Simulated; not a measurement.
Isomers of C$_{3}$H$_{6}$BF, relaxed with PBE0-D4/def2-TZVP; electronic energies, one conformer each and not always the lowest. Functionals use def2-TZVPP; CBS adds triple-zeta CCSD(T) − MP2 to the MP2 limit of def2-TZVPP and def2-QZVPP.

Order them by energy at frozen-core CCSD(T)/CBS, lowest first. (Estimate.)
A. `CC1CB1F`
B. `FB1CCC1`
C. `C[C@H]1B[C@@H]1F`
D. `C=C(F)BC`
E. `FC1BCC1`
F. `B/C=C/CF`
G. `B/C=C(/C)F`
H. `B/C(C)=C/F`

B (0.0 kcal/mol), A (20.4 kcal/mol), D (42.2 kcal/mol), G (46.2 kcal/mol), H (48.9 kcal/mol), F (54.2 kcal/mol), E (56.2 kcal/mol), C (74.9 kcal/mol).

How do MP2/CBS(def2), PBE0-D4, r2SCAN-D4, HF/CBS(def2) place them (kcal/mol, against `FB1CCC1`)? (An estimate is asked.)

Computed: 
```csv
isomer,MP2/CBS(def2),PBE0-D4,r2SCAN-D4,HF/CBS(def2)
`CC1CB1F`,20.3,20.0,18.9,19.9
`C=C(F)BC`,45.9,44.2,41.0,38.1
`B/C=C(/C)F`,48.9,47.2,43.9,40.2
`B/C(C)=C/F`,51.5,50.4,47.7,44.3
`C[C@H]1B[C@@H]1F`,76.5,73.1,72.4,74.5
`FC1BCC1`,57.3,55.1,55.0,58.5
`B/C=C/CF`,57.6,57.0,54.7,46.9
```

Wall-clock times of runs on species here (11 atoms): PBE0-D4/def2-TZVPP single point (8 runs), 1.1 to 3.5 s each; CCSD(T)/def2-TZVPP single point (8 runs), 29 s to 2.9 min each. They ran on 4 threads of various Arm Neoverse and Intel Xeon processors. The hosts were shared, so the times are rough. The program was a development build.
